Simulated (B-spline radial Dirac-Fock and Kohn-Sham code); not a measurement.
# Radiative decay of the L1 hole in Cf

System: the Cf atom, configuration 1s2 2s2 2p6 3s2 3p6 3d10 4s2 4p6 4d10 4f14 5s2 5p6 5d10 5f10 6s2 6p6 6d2 (an excited configuration).

The run's input, task.json:

```json
{"items": [{
  "Z": 98,
  "q": 0,
  "cfg": [[1, 0, 2], [2, 0, 2], [2, 1, 6], [3, 0, 2], [3, 1, 6], [3, 2, 10], [4, 0, 2], [4, 1, 6], [4, 2, 10], [4, 3, 14], [5, 0, 2], [5, 1, 6], [5, 2, 10], [5, 3, 10], [6, 0, 2], [6, 1, 6], [6, 2, 2]],
  "A": 251,
  "rrms": 5.8435,
  "do": ["binding", "quiet", "decay"],
  "holes": ["K", "L1", "L2", "L3", "M1", "M2", "M3", "M4", "M5", "N1", "N2", "N3", "N4", "N5", "N6", "N7"]
}]}
```

Command: `python xray_run.py task.json out`

Level of theory: independent-particle radiative and Coulomb Auger rates from relativistic LDA hole-state orbitals, with Dirac-Fock energies; a radial atomic solver.

```csv
line,multipole,energy (eV),width (meV),share (%)
L1-L3,E1,6113.9,266,7.83
Lβ4,E1,19665.2,1220,36.0
Lβ3,E1,20893.5,895,26.3
L1-M4,E2,21533.5,64.8,1.90
L1-M5,E2,21770.3,96.0,2.82
Lγ2,E1,24389.6,336,9.88
Lγ3,E1,24722.7,293,8.59
L1-N4,E2,25023.5,11.4,0.336
L1-N5,E2,25083.3,18.5,0.543
L1-O2,E1,25677.1,87.9,2.58
Lγ4,E1,25760.2,78.0,2.29
L1-O4,E2,25878.3,2.28,0.0668
L1-O5,E2,25890.9,3.71,0.109
L1-P2,E1,25985.0,14.9,0.437
L1-P3,E1,25998.2,11.5,0.337
```

The listed lines hold 100.0 % of the radiative rate. The radiative width is 3.41 eV in the length form and 3.44 eV in the velocity form; the two differ because the transition energies are not eigenvalue differences of the potential that gave the orbitals.

Values without a named source are computed, but for edge energies of neutral atoms, which are taken from tables.
